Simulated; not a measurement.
Problem. The mean radii <r> (bohr) of the occupied orbitals of an atom or ion are listed with their occupations. Method: Dirac Kohn-Sham, LDA (Slater exchange, Perdew-Wang correlation), spin-unpolarised, spherical densities, point nucleus; computed with a radial shooting solver on a logarithmic mesh with Libxc functionals.

| orbital | occ. | <r> |
|---|---|---|
| 1s1/2 | 2 | 0.01045 |
| 2s1/2 | 2 | 0.04299 |
| 2p1/2 | 2 | 0.03383 |
| 2p3/2 | 4 | 0.04656 |
| 3s1/2 | 2 | 0.1135 |
| 3p1/2 | 2 | 0.1056 |
| 3p3/2 | 4 | 0.1283 |
| 3d3/2 | 4 | 0.1095 |
| 3d5/2 | 6 | 0.1158 |
| 4s1/2 | 2 | 0.2440 |
| 4p1/2 | 2 | 0.2404 |
| 4p3/2 | 4 | 0.2825 |
| 4d3/2 | 4 | 0.2743 |
| 4d5/2 | 6 | 0.2857 |
| 4f5/2 | 6 | 0.2656 |
| 4f7/2 | 8 | 0.2709 |
| 5s1/2 | 2 | 0.4865 |
| 5p1/2 | 2 | 0.4974 |
| 5p3/2 | 4 | 0.5825 |
| 5d3/2 | 4 | 0.6225 |
| 5d5/2 | 6 | 0.6493 |
| 6s1/2 | 2 | 1.025 |
| 6p1/2 | 2 | 1.111 |
| 5f5/2 | 6 | 0.7940 |
| 6p3/2 | 4 | 1.362 |
| 5f7/2 | 8 | 0.8149 |
| 7s1/2 | 2 | 2.608 |
| 6d3/2 | 4 | 1.896 |
| 6d5/2 | 1 | 2.040 |

Name the element and its charge. Open shells, if any, fill j = l - 1/2 first.

Solution. Z = 108, hassium, charge +1: Hs+ in [Rn] 5f14 6d5 7s2. The 1s radius gives Z: for a bare nucleus <r> = (2 gamma + 1)/(2Z) with gamma = sqrt(1 - (Z/c)^2), 0.01033 bohr for Z = 108, and screening makes it slightly larger (0.01045 here). The occupations add up to 107, and the charge is Z minus that.

Timing: the calculation behind this needed 0.3 s of wall time on one thread (processor not recorded).
